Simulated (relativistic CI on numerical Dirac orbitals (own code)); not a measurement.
## Calculated levels, Am43+

These numbers are calculated, not measured: Dirac-Coulomb-Breit CI, orbitals from a KLI potential per configuration, a model potential for QED, unscaled Slater integrals (own radial code, finite nucleus).

Configurations in the expansion (outside the closed core [Ar] 3d10): 4s2 4p6 4d10 4f6, 4s2 4p6 4d9 4f7, 4s2 4p6 4d10 4f5 5s, 4s2 4p5 4d10 4f7, 4s2 4p6 4d10 4f5 5p, 4s2 4p6 4d10 4f4 5s2, 4s2 4p6 4d10 4f4 5s 5p, 4p6 4d10 4f8, 4s2 4p6 4d10 4f5 6p. Levels of other configurations are missing.

The lowest level is 4s2 4p6 4d10 4f6 5D_0, with 41 % of that term; Hund's rules for 4s2 4p6 4d10 4f6 give 7F with J = 0, of which the calculation keeps J, while another term leads.

```csv
No.,Configuration,Term,J,E (cm⁻¹),%,Next component (%)
1,4s2 4p6 4d10 4f6,5D,0,0,41,41 3P
2,4s2 4p6 4d10 4f6,5D,1,95815,52,31 7F
3,4s2 4p6 4d10 4f6,7F,2,148032,38,29 5D
4,4s2 4p6 4d10 4f6,3H,6,161370,20,18 3K
5,4s2 4p6 4d10 4f6,7F,3,174055,31,13 5D
6,4s2 4p6 4d10 4f6,7F,4,191418,24,17 5G
7,4s2 4p6 4d10 4f6,5G,5,196623,20,16 7F
8,4s2 4p6 4d10 4f6,7F,0,216292,59,24 3P
9,4s2 4p6 4d10 4f6,3F,2,239502,22,19 7F
10,4s2 4p6 4d10 4f6,5G,6,250057,26,23 5L
11,4s2 4p6 4d10 4f6,7F,3,257627,33,24 3G
12,4s2 4p6 4d10 4f6,7F,1,265895,36,22 3P
13,4s2 4p6 4d10 4f6,7F,4,274005,34,24 3H
14,4s2 4p6 4d10 4f6,5L,7,277298,32,27 3K
15,4s2 4p6 4d10 4f6,7F,5,279711,31,23 3I
16,4s2 4p6 4d10 4f6,5D,2,294585,32,20 5F
17,4s2 4p6 4d10 4f6,3M,10,296083,34,21 1N
18,4s2 4p6 4d10 4f6,3H,5,296538,20,17 3I
19,4s2 4p6 4d10 4f6,5L,8,302028,23,23 3K
20,4s2 4p6 4d10 4f6,3F,3,307139,21,17 5G
21,4s2 4p6 4d10 4f6,5H,4,308957,25,16 5G
22,4s2 4p6 4d10 4f6,5G,2,314602,30,18 3P
23,4s2 4p6 4d10 4f6,5H,6,317634,15,14 3H
24,4s2 4p6 4d10 4f6,3M,9,319024,28,24 5L
25,4s2 4p6 4d10 4f6,3G,4,324853,23,18 5H
26,4s2 4p6 4d10 4f6,5G,3,329097,20,17 5H
27,4s2 4p6 4d10 4f6,3H,5,329840,24,21 5I
28,4s2 4p6 4d10 4f6,3I,6,333468,21,21 3H
29,4s2 4p6 4d10 4f6,3K,7,337056,23,17 5I
30,4s2 4p6 4d10 4f6,5I,6,341435,20,17 3I
```

Energies count from the lowest computed level.

The mean weight of the leading LS term, summed over parents, in these 30 levels is 29 %, and that of the leading jj configuration (from the same eigenvectors) 82 %, so the LS labels are nominal.

At this charge energies of transitions that change n are usually good to better than 1 %, and those within a shell (Δn = 0) to a few per cent.

LS names give the leading component of a level, which can be under half, so a name can repeat, a term be missing and a line seem to break the LS rules.

Cost: the run behind this took 15 s (wall time) on one thread (processor not recorded).
